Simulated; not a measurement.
`BCN[SiH2]C` and `C[SiH2]NC=S` differ in one atom or group.

PBE0-D4/def2-TZVP geometries, multiplicity 1. Each molecule was computed in one conformer, which needn't be the lowest.

| property | `BCN[SiH2]C` |
| --- | --- |
| HOMO–LUMO gap (ωB97M-V/def2-TZVPP) / eV | 9.54 |
| LUMO energy (PBE/def2-TZVPP) / eV | -2.44 |
| HOMO–LUMO gap (PBE/def2-TZVPP) / eV | 2.96 |
| HOMO energy (B3LYP/def2-TZVPP) / eV | -6.49 |
| size of the dipole moment (B3LYP/def2-TZVPP) / D | 0.53 |
| HOMO–LUMO gap (PBE0/def2-TZVPP) / eV | 5.30 |

Task: What does the change do to each property? (Estimate.)

Result: the program gave:
```json
{"property": "HOMO–LUMO gap (ωB97M-V/def2-TZVPP) / eV", "`C[SiH2]NC=S`": "9.40", "shift": "-0.14"}
{"property": "LUMO energy (PBE/def2-TZVPP) / eV", "`C[SiH2]NC=S`": "-2.13", "shift": "0.31"}
{"property": "HOMO–LUMO gap (PBE/def2-TZVPP) / eV", "`C[SiH2]NC=S`": "3.07", "shift": "0.11"}
{"property": "HOMO energy (B3LYP/def2-TZVPP) / eV", "`C[SiH2]NC=S`": "-6.13", "shift": "0.36"}
{"property": "size of the dipole moment (B3LYP/def2-TZVPP) / D", "`C[SiH2]NC=S`": "3.35", "shift": "2.82"}
{"property": "HOMO–LUMO gap (PBE0/def2-TZVPP) / eV", "`C[SiH2]NC=S`": "5.14", "shift": "-0.16"}
```

With PBE0 the HOMO rises by 0.33 eV and the LUMO rises by 0.18 eV, so the gap narrows by about 0.15 eV. PBE moves the HOMO by 0.20 eV and ωB97M-V by 0.48 eV. Dipoles are sizes alone; their direction can turn.

B3LYP here is the variant with VWN-RPA as its local correlation; programs differ in this.

Positive LUMOs are unbound, so they and the gaps depend on the basis.

Wall times of runs on species here (12 to 15 atoms): PBE0-D4/def2-TZVPP single point (2 runs), 3.5 to 3.9 s each; wB97M-V/def2-TZVPP single point (2 runs), 13 to 16 s each; PBE0-D4/def2-TZVP relaxation (2 runs), 40 s to 2.6 min each. They ran on 4 threads of Arm Neoverse V1 or Arm Neoverse V2. The hosts were shared, so the times are rough. The program was a development build.
